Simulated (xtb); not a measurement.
C$_{3}$H$_{6}$O, charge -1, doublet, at a GFN2-xTB geometry (a state made from the parent by changing its charge; the spin is typed, not shown lowest), atoms displaced at random by about 0.02 Å a coordinate. Base run: xtb with GFN1-xTB.

Here is a job for xtb.
```
$ xtb mol.xyz --gfn 1 --chrg -1 --uhf 1 --opt --json

# file mol.xyz
10

C     -1.20120299    -0.05993805    -0.71463976
C     -0.01670063     0.14620939     0.23830830
C      1.30435235     0.16201768    -0.57819125
O     -0.05683309    -0.30219478     1.47753192
H     -1.23750314    -1.02591191    -1.24606002
H     -1.26651143     0.79878482    -1.47634631
H     -2.14300436     0.01070669    -0.10709804
H      2.10665766     0.32061060     0.12001589
H      1.48395010    -0.80917724    -1.08918925
H      1.31110941     0.95684955    -1.29722546
```

Variants of this job, named by their change:

```csv
change,ΔE vs base (kcal/mol),optimiser steps
base,0.000,6
alpb = water,-55.87,5
opt level = loose,0.008,4
opt level = extreme,-0.005,12
opt level = tight,-0.005,10
alpb = dmf,-55.64,5
opt level = crude,0.036,3
opt level = lax,0.002,5
engine = lbfgs,0.003,-
opt level = sloppy,0.008,4
```
